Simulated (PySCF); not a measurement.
Isomers of C7H12BN, mass 121.106 u with the commonest isotopes. Level of theory: PySCF, PBE0-D3(BJ)/def2-SVP geometry optimisation, gas phase. One conformer each, none proved a minimum here; rigid rotors.

Question: Order these by out-of-plane moment Σ m c² = (Ia + Ib − Ic)/2, smallest first.
A. `[BH3-:1][n+:2]1[cH:3][cH:4][c:5]([CH2:6][CH3:7])[cH:8][cH:9]1` with C4–C5–C6–C7 90°
B. `[CH3:1][CH:2]1[CH2:3][CH2:4][B:5]([C:6]#[N:7])[CH2:8][CH2:9]1` with C1–C2–C3–C4 176°, C2–C3–C4–B5 40°, C3–C4–B5–C6 166°, C4–B5–C8–C9 20°
C. `[N:1]#[C:2][CH2:3][B:4]1[CH2:5][CH2:6][CH2:7][CH2:8][CH2:9]1` with C2–C3–B4–C5 -12°, C3–B4–C5–C6 -160°, B4–C5–C6–C7 -40°, C5–C6–C7–C8 59°, C6–C7–C8–C9 -60°

Answer: B (13.14 u·Å²), C (14.32 u·Å²), A (24.32 u·Å²).

Question: Order these by rotational constant B, largest first.
A. `[N:1]#[C:2][CH2:3][B:4]1[CH2:5][CH2:6][CH2:7][CH2:8][CH2:9]1` with C2–C3–B4–C5 -12°, C3–B4–C5–C6 -160°, B4–C5–C6–C7 -40°, C5–C6–C7–C8 59°, C6–C7–C8–C9 -60°
B. `[BH3-:1][n+:2]1[cH:3][cH:4][c:5]([CH2:6][CH3:7])[cH:8][cH:9]1` with C4–C5–C6–C7 90°
C. `[CH3:1][CH:2]1[CH2:3][CH2:4][B:5]([C:6]#[N:7])[CH2:8][CH2:9]1` with C1–C2–C3–C4 176°, C2–C3–C4–B5 40°, C3–C4–B5–C6 166°, C4–B5–C8–C9 20°

Answer: B (945.3 MHz), A (912.7 MHz), C (876.0 MHz).

Question: Order these by rotational constant A, smallest first.
A. `[CH3:1][CH:2]1[CH2:3][CH2:4][B:5]([C:6]#[N:7])[CH2:8][CH2:9]1` with C1–C2–C3–C4 176°, C2–C3–C4–B5 40°, C3–C4–B5–C6 166°, C4–B5–C8–C9 20°
B. `[BH3-:1][n+:2]1[cH:3][cH:4][c:5]([CH2:6][CH3:7])[cH:8][cH:9]1` with C4–C5–C6–C7 90°
C. `[N:1]#[C:2][CH2:3][B:4]1[CH2:5][CH2:6][CH2:7][CH2:8][CH2:9]1` with C2–C3–B4–C5 -12°, C3–B4–C5–C6 -160°, B4–C5–C6–C7 -40°, C5–C6–C7–C8 59°, C6–C7–C8–C9 -60°

Answer: C (3420 MHz), A (4063 MHz), B (4453 MHz).

```
               SMILES  point group  Ia (u·Å²)  Ib (u·Å²)  Ic (u·Å²)      κ  μa (D)  μb (D)  μc (D)
         N#CCB1CCCCC1           C1     147.78     553.74     672.87  -0.88    3.48    2.29    0.36
       CC1CCB(C#N)CC1           Cs     124.37     576.91     675.00  -0.92    3.77    0.00    0.27
[BH3-][n+]1ccc(CC)cc1      near Cs     113.49     534.60     599.45  -0.94    7.50    0.04    0.82
```

Timing: 3 timed runs behind this (PBE0-D3(BJ)/def2-SVP geometry optimisation; inputs of 21 atoms) needed 54 s to 14 min of wall time each, on one thread of various Arm Neoverse and Intel Xeon processors. The hosts were shared with other jobs.
